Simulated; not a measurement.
V II, configuration [Ar] 3d4 (the NIST ground configuration). Method: Dirac Kohn-Sham, PBE, spin-unpolarised, spherical densities, finite nucleus; open shells are shared between the two j in proportion to 2j + 1; Fermi nuclear charge, rms radius 3.6002 fm; computed with a radial shooting solver on a logarithmic mesh with Libxc functionals.

Normalised radial functions P(r) = r R(r) (large component), r in bohr:

```
   r/bohr * 2p1/2, o 3p1/2, + 3d3/2 (the largest magnitude, 1.83, reaches the edge; | marks zero, & curves that meet)
  0.00282                             &
 0.004107                             &
 0.005981                             &
 0.008781                             &
  0.01279                             &*
  0.01863                             +o*
  0.02735                             +o *
  0.03983                             + o   *
  0.05801                             +   o     *
  0.08517                             +     o         *
    0.124                             |+     o               *
   0.1807                             | +     o                  *
   0.2652                             |   +o                    *
   0.3863                           o |      +          *
   0.5626                  o          |       * +
    0.826             o               | *        +
    1.203                o            *          +
    1.752                       o     *        +
    2.572                           o *     +
    3.747                             &  +
    5.457                             &+
```

2p1/2: eigenvalue -510.12 eV, 0 radial nodes, <r> = 0.272 bohr, 90 % of the charge inside 0.448 bohr. 3p1/2: eigenvalue -47.716 eV, 1 radial node at r = 0.346 bohr, <r> = 1.02 bohr, 90 % of the charge inside 1.58 bohr. 3d3/2: eigenvalue -9.023 eV, 0 radial nodes, <r> = 1.55 bohr, 90 % of the charge inside 2.79 bohr.

The calculation behind this took 0.1 s of wall time on one thread (processor not recorded).
